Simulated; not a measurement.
Correlation energies from several functionals, in hartree. Species: Ra [Rn] 7s2; Rb [Kr] 5s1; Eu [Xe] 4f7 6s2; Ge3+ [Ar] 3d10 4s1. Method: non-relativistic Kohn-Sham, PBE, spin-polarised, spherical densities, point nucleus; computed with a radial shooting solver on a logarithmic mesh with Libxc functionals. Every spin shell is full or empty, so the densities are truly spherical. Functionals are evaluated on that one density, not self-consistently.

| functional | Ra | Rb | Eu | Ge3+ |
|---|---|---|---|---|
| PW92 | -9.1827 | -3.3448 | -6.1731 | -2.7115 |
| VWN5 | -9.2186 | -3.3598 | -6.1993 | -2.7246 |
| PZ | -9.1939 | -3.3428 | -6.1664 | -2.7070 |
| Wigner | -4.7333 | -1.9277 | -3.2905 | -1.5365 |
| Chachiyo | -9.0854 | -3.2971 | -6.0897 | -2.6722 |
| PBEsol | -6.0715 | -2.0551 | -3.9700 | -1.6314 |
| LYP | -4.7557 | -1.7827 | -3.2452 | -1.4364 |
| P86 | -6.1086 | -2.0494 | -3.9854 | -1.6166 |
| PW91 | -5.8198 | -1.9509 | -3.7955 | -1.5522 |
| TPSS | -5.4257 | -1.8008 | -3.5245 | -1.4277 |
| SCAN | -5.4679 | -1.7982 | -3.5685 | -1.4309 |
| r2SCAN | -5.4885 | -1.8132 | -3.5850 | -1.4399 |
| B95 | -6.7584 | -2.1632 | -4.3433 | -1.7253 |
| Tao-Mo | -5.3085 | -1.7194 | -3.4254 | -1.3625 |

Cost: 4 timed runs behind this took 0.22 to 0.39 s of wall time each, on one thread (processor not recorded).
